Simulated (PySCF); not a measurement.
A TDDFT job, as run on `C/C=C/CBr`.

Theory: TDDFT CAM-B3LYP/def2-SVPD, vertical, gas phase, core orbitals frozen in the response (PySCF 2.14.0, density-fitted response routines).

Input of the driver that calls PySCF (job settings, then Cartesian coordinates in Å):

```
{"job": {"kind": "uv", "xc": "CAM-B3LYP", "basis": "def2-SVPD", "nstates": 8, "ntriplets": 3}, "charge": 0, "multiplicity": 1}
C     -1.9689    -0.0172    -0.1887
C     -0.5140     0.1777    -0.4361
C      0.4365    -0.0297     0.4631
C      1.8798     0.1644     0.1928
Br     2.8129    -1.5822     0.1115
H     -2.5062     0.9167    -0.3509
H     -2.3689    -0.7507    -0.8882
H     -2.1528    -0.3606     0.8260
H     -0.2503     0.5217    -1.4290
H      0.1878    -0.3887     1.4531
H      2.0619     0.6385    -0.7698
H      2.3832     0.7095     0.9901
```

The self-consistent field part of the output:

```
coarse grid: 45360 points
cycle   1  E = -2730.3642029732  dE = -5.943e-01  |g| = 2.908e-01  |ddm| = 5.374e+00
cycle   2  E = -2730.3751196056  dE = -1.092e-02  |g| = 2.369e-01  |ddm| = 1.069e+00
cycle   3  E = -2730.3891603409  dE = -1.404e-02  |g| = 5.312e-02  |ddm| = 4.646e-01
cycle   4  E = -2730.3897550385  dE = -5.947e-04  |g| = 1.991e-02  |ddm| = 1.088e-01
cycle   5  E = -2730.3898476795  dE = -9.264e-05  |g| = 7.067e-03  |ddm| = 3.968e-02
cycle   6  E = -2730.3898603024  dE = -1.262e-05  |g| = 1.067e-03  |ddm| = 1.274e-02
cycle   7  E = -2730.3898607468  dE = -4.444e-07  |g| = 5.912e-04  |ddm| = 3.287e-03
final grid: 95512 points
cycle   8  E = -2730.3898496735  dE = -4.580e-08  |g| = 5.833e-04  |ddm| = 4.178e-03
cycle   9  E = -2730.3898496646  dE =  8.977e-09  |g| = 6.501e-04  |ddm| = 1.759e-03
cycle  10  E = -2730.3898497660  dE = -1.015e-07  |g| = 3.586e-05  |ddm| = 8.918e-04
cycle  11  E = -2730.3898497664  dE = -4.111e-10  |g| = 1.705e-05  |ddm| = 7.948e-05
converged SCF energy = -2730.3898497664
```

Question: What follows in the output?

Answer: 
```
Static polarisability (au): isotropic 75.037, principal 61.109 61.911 102.092

Singlet excitations
state   eV       nm        f      main configurations
  1   5.6837    218.1   0.04382   H->L 0.41, H-2->L 0.33, H-1->L 0.18
  2   5.7449    215.8   0.00860   H-1->L 0.73, H-2->L 0.12
  3   6.4228    193.0   0.35022   H-2->L 0.48, H->L 0.45
  4   7.2120    171.9   0.20372   H->L+1 0.89
  5   7.5074    165.1   0.05374   H->L+2 0.72, H-2->L+1 0.13
  6   7.5445    164.3   0.01887   H-1->L+1 0.72, H-1->L+2 0.12
  7   7.5558    164.1   0.00822   H->L+3 0.81
  8   7.7681    159.6   0.05243   H-2->L+1 0.45, H->L+4 0.26

Triplet excitations (Tamm-Dancoff, eV): 4.1445 5.1262 5.2075
```

The SCF starts on a coarse grid; the energy jumps when the final grid takes over, and dE counts afresh there. The run used 177 basis functions and 11 SCF iterations for the ground state.

Hardware: an Arm Neoverse N1 with one thread, on a shared host. Cost: 46 s wall, 0.77 GiB resident at most.

Question: What transition dipole does the oscillator strength of state 3, the strongest, imply?

Answer: From f = (2/3)·ΔE·|μ|² in atomic units, ΔE = 0.2360 Eh and f = 0.3502 give |μ| = 1.49 au (3.79 D).

Isolated species at its GFN2-xTB geometry (one conformer only). Relativistic effects, spin–orbit coupling among them, are left out although an element past zinc is present.
